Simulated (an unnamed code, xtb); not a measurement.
Species: TaO, charge 1, multiplicity 3. The spin state was set by rule; other spins were not relaxed. SMILES: [O]=[Ta+]

Atoms: Ta1, O2. Bonds: Ta1-O2.

Optimised bond lengths (Å) and angles (degrees) at several levels: GFN-FF with xtb; GFN1-xTB with xtb; GFN2-xTB with xtb; HF/def2-TZVP with the unnamed code; SVWN5/def2-TZVP with the unnamed code; r2SCAN/def2-TZVP with the unnamed code; PBE0/def2-TZVP with the unnamed code.

```
coordinate  GFN-FF  GFN1-xTB  GFN2-xTB  HF/def2-TZVP  SVWN5/def2-TZVP  r2SCAN/def2-TZVP  PBE0/def2-TZVP
----------  ------  --------  --------  ------------  ---------------  ----------------  --------------
Ta1-O2       1.596     1.698     1.797         1.649            1.666             1.670           1.660
```
